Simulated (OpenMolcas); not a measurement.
A run on Pa3+.

- Program: OpenMolcas 26.06
- Method: SS-CASPT2, IPEA 0.35 Eh, no level shift (closed shells correlated: 5d 6s 6p)
- Basis: ANO-RCC-VDZ [8s7p5d3f]
- Scalar Hamiltonian: DKH2, point nucleus
- Active space: 2 electrons in 7 orbitals (5f)
- State averaging: 2S+1 = 3 even, 21 roots; 2S+1 = 1 even, 28 roots
- Spin-orbit coupling: RASSI with atomic mean-field integrals over the reference wave functions, term energies averaged over their components

First CASPT2 step and the start of its output:

```
&CASPT2
Multistate=21 1 2 3 4 5 6 7 8 9 10 11 12 13 14 15 16 17 18 19 20 21
NoMult
Frozen=15 19
IPEA=0.35
MaxIter=60
WThr=0.0 0.3 0.05
PrWF=0.5
NoMix
```

```
--- CASPT2 ---
Orbital specifications:
      -----------------------

      Symmetry species                           1   2
                                                ag  au
      Frozen orbitals                           15  19
      Inactive orbitals                          6   3
      Active orbitals                            0   7
      Secondary orbitals                        12  13
      Deleted orbitals                           0   0
      Number of basis functions                 33  42
Type of calculation                        SS-CASPT2
      Fock operator                              state-specific
      IPEA shift                                 0.35
      Real shift                                 0.00
      Imaginary shift                            0.00
      The input orbitals will be transformed to quasi-canonical
Reference energy:      -27176.4947670520
      E2 (Non-variational):      -0.4085092091
      E2 (Variational):          -0.4085092379
      Total energy:          -27176.9032762899
      Residual norm:              0.0000002780
      Reference weight:           0.92047
      Contributions to the CASPT2 correlation energy
      Active & Virtual Only:         -0.0015871034
      One Inactive Excited:          -0.0411974789
      Two Inactive Excited:          -0.3657246268
Reference energy:      -27176.4947670520
      E2 (Non-variational):      -0.4084464881
      E2 (Variational):          -0.4084465154
      Total energy:          -27176.9032135674
      Residual norm:              0.0000002599
      Reference weight:           0.92054
      Contributions to the CASPT2 correlation energy
      Active & Virtual Only:         -0.0015826668
      One Inactive Excited:          -0.0411366826
...
```

Over all roots the printed reference weights run from 0.00 to 0.92, and roots that are degenerate in the reference spread by up to 7300 cm-1.

Question: Did the run give usable levels, and if not, why?

Answer: No. The equations converged, but the reference weight falls to 0.00 for at least one root against 0.92 for the best. A drop of that size marks an intruder state, so the energies of such roots and the levels built on them can't be trusted.

Run time: the OpenMolcas run behind this took 12 s on one thread of Arm Neoverse V2. Launch command: `OMP_NUM_THREADS=1 MOLCAS_MEM=2252 MOLCAS_PROJECT=a pymolcas a.inp > a.log`. The host was shared with other jobs.
